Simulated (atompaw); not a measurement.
**Cm PAW (atompaw): all-electron and pseudo phase curves**

atompaw 4.2.0.5 input, output lines left out:

```
Cm 96
GGA-PBE scalarrelativistic loggrid 2001 logderivrange -11 5 401
7 7 6 5 0 0
7 0 1.5
7 1 0
6 2 1.5
5 3 7
0 0 0
c
c
c
c
c
v
v
c
c
c
c
v
v
c
c
v
v
c
v
3
2.90 2.25 2.90 2.30
n
n
n
y
-0.1
n
bloechl sinc
bessel
```

The phase is arctan(r·u′/u) with u = r·R(r), unwrapped; energies in Ry, scanned from -11 to 5 Ry. A pole is an energy at which the radial function vanishes at the test radius. The pseudo phase is shifted by a multiple of π to meet the all-electron one at the reference energy, and phase errors are pseudo minus all-electron; the curves can meet again beyond the range given. Levels narrower than the energy grid can be missing from the lists of poles.

**Question.** For each channel, where are the poles, and over which energies does the pseudopotential scatter like the atom?

**Answer.**

| channel | radius (bohr) | reference energy (Ry) | poles, all-electron | poles, pseudo | unbroken range about the reference energy with phases within 0.05 rad | phase error 1 Ry above the reference energy (rad) |
| --- | --- | --- | --- | --- | --- | --- |
| s | 2.92 | -0.32 | -4.05, 2.40 | -4.05, 2.36 | below 4.6 | -0.001 |
| p | 2.92 | -0.08 | -1.67, 4.35 | -1.67, 4.34 | the whole range | +0.000 |
| d | 2.92 | -0.13 | -8.86, 0.90 | -8.86, 1.01 | below 1.7 | +0.021 |
| f | 2.92 | -0.47 | -0.40, 4.04 | -0.40, 4.69 | below 1.5 | +0.001 |

Phases in the d channel:

| E (Ry) | all-electron | pseudo |
| --- | --- | --- |
| -11.00 | 1.466 | 1.467 |
| -10.76 | 1.465 | 1.465 |
| -10.52 | 1.464 | 1.464 |
| -10.28 | 1.462 | 1.463 |
| -10.04 | 1.461 | 1.462 |
| -9.80 | 1.460 | 1.460 |
| -9.56 | 1.458 | 1.459 |
| -9.32 | 1.457 | 1.457 |
| -9.08 | 1.455 | 1.456 |
| -8.84 | -1.686 | -1.686 |
| -8.60 | -1.689 | -1.689 |
| -8.36 | -1.691 | -1.690 |
| -8.12 | -1.693 | -1.692 |
| -7.88 | -1.695 | -1.694 |
| -7.64 | -1.697 | -1.696 |
| -7.40 | -1.699 | -1.698 |
| -7.16 | -1.701 | -1.700 |
| -6.92 | -1.704 | -1.703 |
| -6.68 | -1.706 | -1.705 |
| -6.44 | -1.709 | -1.708 |
| -6.20 | -1.712 | -1.711 |
| -5.96 | -1.715 | -1.714 |
| -5.72 | -1.718 | -1.716 |
| -5.48 | -1.721 | -1.720 |
| -5.24 | -1.725 | -1.723 |
| -5.00 | -1.729 | -1.727 |
| -4.76 | -1.733 | -1.731 |
| -4.52 | -1.738 | -1.736 |
| -4.28 | -1.743 | -1.741 |
| -4.04 | -1.748 | -1.746 |
| -3.80 | -1.755 | -1.752 |
| -3.56 | -1.762 | -1.759 |
| -3.32 | -1.769 | -1.766 |
| -3.08 | -1.778 | -1.775 |
| -2.84 | -1.788 | -1.785 |
| -2.60 | -1.800 | -1.796 |
| -2.36 | -1.814 | -1.810 |
| -2.12 | -1.831 | -1.826 |
| -1.88 | -1.852 | -1.847 |
| -1.64 | -1.880 | -1.873 |
| -1.40 | -1.917 | -1.909 |
| -1.16 | -1.970 | -1.962 |
| -0.92 | -2.055 | -2.045 |
| -0.68 | -2.209 | -2.199 |
| -0.44 | -2.560 | -2.550 |
| -0.20 | -3.386 | -3.385 |
| 0.04 | -4.140 | -4.136 |
| 0.28 | -4.448 | -4.439 |
| 0.52 | -4.592 | -4.578 |
| 0.76 | -4.676 | -4.657 |
| 1.00 | -4.735 | -4.710 |
| 1.24 | -4.780 | -4.750 |
| 1.48 | -4.821 | -4.782 |
| 1.72 | -4.859 | -4.810 |
| 1.96 | -4.900 | -4.836 |
| 2.20 | -4.947 | -4.861 |
| 2.44 | -5.005 | -4.886 |
| 2.68 | -5.083 | -4.914 |
| 2.92 | -5.202 | -4.945 |
| 3.16 | -5.403 | -4.981 |
| 3.40 | -5.781 | -5.024 |
| 3.64 | -6.410 | -5.079 |
| 3.88 | -6.980 | -5.151 |
| 4.12 | -7.295 | -5.253 |
| 4.36 | -7.463 | -5.404 |
| 4.60 | -7.564 | -5.640 |
| 4.84 | -7.631 | -6.005 |

Cost: the atompaw run behind this took 23 s on one thread (processor not recorded).
